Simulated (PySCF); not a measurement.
**Dipole moment and polarisability of `C#C[Si@@](C)(N)CC`**

Species: C5H11NSi.
Structure used (GFN2-xTB), in Å, numbered top down from 1:
```
atom  x, y, z in Å
C1    -0.767    2.910    0.384
C2    -0.225    1.844    0.263
Si3    0.627    0.192    0.082
C4     0.976   -0.073   -1.766
N5     2.142    0.067    0.909
C6    -0.517   -1.130    0.840
C7    -1.871   -1.214    0.146
H8    -1.244    3.843    0.486
H9     1.651    0.687   -2.148
H10    1.431   -1.041   -1.947
H11    0.061   -0.018   -2.347
H12    2.923    0.605    0.570
H13    2.149    0.053    1.915
H14   -0.676   -0.911    1.898
H15   -0.032   -2.106    0.797
H16   -1.748   -1.489   -0.899
H17   -2.381   -0.254    0.187
H18   -2.508   -1.960    0.620
```

Level: wB97X-D/def2-SVPD (PySCF), static field, nuclei fixed, core orbitals frozen in the response. The polarisability tensor in these axes (au):

```
x   90.41 -5.64 -1.65
y   -5.64 99.89  1.60
z   -1.65  1.60 82.20
```

Diagonalise the tensor; give its mean and Δα, where Δα² is half the sum of the squared differences of the eigenvalues.

Principal values 81.87, 87.90 and 102.73 au; mean 90.83 au = 13.46 Å³ = 14.98 × 10⁻⁴⁰ C²·m²/J; Δα = 18.60 au (20 % of the mean).

What is the dipole moment, and where does it point?

(0.33, 0.37, 0.37) D, 0.62 D in size, pointing from the negative to the positive side. Measured along this direction, the outermost atoms are H16 at the negative end and H13 and H12 at the positive end.

What would n − 1 = 2πNα be for an ideal gas of these molecules at 350 K and 1 atm, electronic part alone?

N = p/kT = 2.0968 × 10¹⁹ cm⁻³, so n − 1 = 2π × N × 13.46 × 10⁻²⁴ cm³ = 1773 × 10⁻⁶ at long wavelengths.

In a dilute gas of rigid molecules at 250 K, how does the orientational term μ²/3kT compare with the electronic polarisability?

In Gaussian units μ²/3kT = 3.67 Å³ against 13.46 Å³, a ratio of 0.27; the Debye molar polarisation (4π/3)N_A(α + μ²/3kT) is 43.2 cm³/mol, leaving out the vibrational part.

Find the Langevin capture rate constant for NO+ (29.998 u) meeting this molecule (113.066 u), k = 2.342 × 10⁻⁹ cm³/s × √(α in Å³ / reduced mass in u).

The reduced mass is 23.71 u, so k = 1.76 × 10⁻⁹ cm³/s. The formula leaves out the permanent dipole, which adds to the capture rate.

Give the eigenvalues of the traceless quadrupole moment Θ = ½Σq(3rr − r²1), origin at the centre of nuclear charge.

-1.18, -0.29, 1.48 D·Å. The values depend on the origin, since the dipole doesn't vanish. The electronic extent ⟨r²⟩ about the same centre is 1074 bohr², a root-mean-square distance of 2.20 Å for the 62 electrons.

One conformer (not necessarily the lowest) at the GFN2-xTB geometry, without solvent, vibrations or thermal averaging.

Timing: the TDDFT wB97X-D/def2-SVPD run behind this (18 atoms in its input) needed 1.8 min of wall time on one thread of Arm Neoverse N1, with a peak memory of 1 GiB. The host was shared with other jobs.
